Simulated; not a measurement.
A nudged elastic band was laid between two geometries of ClGeH₅OSn (9 atoms, charge 0, multiplicity 1).

Level of theory: RKS PBE0-D4/def2-SVP.

```
movable images  : 7
climbing image  : yes
spring          : 5.0 eV/Å²
optimiser       : quadratic models (default)
start path      : IDPP
force threshold : 0.05 eV/Å
iteration limit : 29
end points      : relaxed
```

Image 0:

```xyz
9
Properties=species:S:1:pos:R:3
O 0.234 2.022 -0.973
Ge 0.832 0.752 0.113
Cl 2.537 -0.218 -0.844
Sn -0.922 -1.142 0.499
H -0.051 1.684 -1.830
H 1.365 1.526 1.327
H -1.379 -1.745 -1.037
H -0.223 -2.396 1.427
H -2.305 -0.529 1.301
```

Image 8:

```xyz
9
Properties=species:S:1:pos:R:3
O -0.068 1.774 -1.101
Ge 0.758 0.646 -0.005
Cl 2.428 -0.254 -1.084
Sn -0.967 -1.224 0.525
H 0.503 2.484 -1.417
H 1.417 1.424 1.156
H -1.436 -1.945 -0.949
H -0.218 -2.386 1.533
H -2.328 -0.564 1.325
```

Q: Which bonds break or form, and what moves?

A: No bond is made or broken. The dihedral H5–O1–Ge2–Sn4 goes from -56 to -176°.

Q: Give the energies along the band, and the barrier.

A: It converged. The highest image is number 4 of 0 to 8, 0.6 kcal/mol above the first end and 0.7 kcal/mol above the last; the last end lies 0.1 kcal/mol below the first. A vibrational analysis at the climbing image gives one clearly imaginary mode, 214i cm⁻¹: a first-order saddle point.

```
image  path coordinate (Å)  energy (kcal/mol)  dihedral H5–O1–Ge2–Sn4 (°)
    0                 0.00                0.0                         -56
    1                 0.19                0.1                         -66
    2                 0.38                0.3                         -80
    3                 0.57                0.5                         -96
    4                 0.75                0.6                        -114
    5                 0.96                0.5                        -133
    6                 1.17                0.2                        -151
    7                 1.38                0.0                        -167
    8                 1.58               -0.1                        -176
```

Q: What is the geometry of the highest image?

A: 
```xyz
9
Properties=species:S:1:pos:R:3
O 0.010 1.943 -0.990
Ge 0.753 0.722 0.069
Cl 2.405 -0.137 -1.068
Sn -0.951 -1.188 0.565
H 0.428 1.972 -1.858
H 1.386 1.453 1.270
H -1.458 -1.848 -0.928
H -0.187 -2.397 1.505
H -2.298 -0.567 1.417
```

Q: What are the harmonic wavenumbers there?

A: 214i, 74, 77, 121, 181, 232, 391, 398, 411, 645, 695, 711, 727, 729, 750, 884, 1935, 1945, 1952, 2135, 3897 cm⁻¹.

Time of the run: 4.3 min on 2 threads of Intel(R) Xeon(R) Platinum 8175M CPU @ 2.50GHz (Skylake/Cascade Lake), on a shared host, peak memory 0.35 GiB.
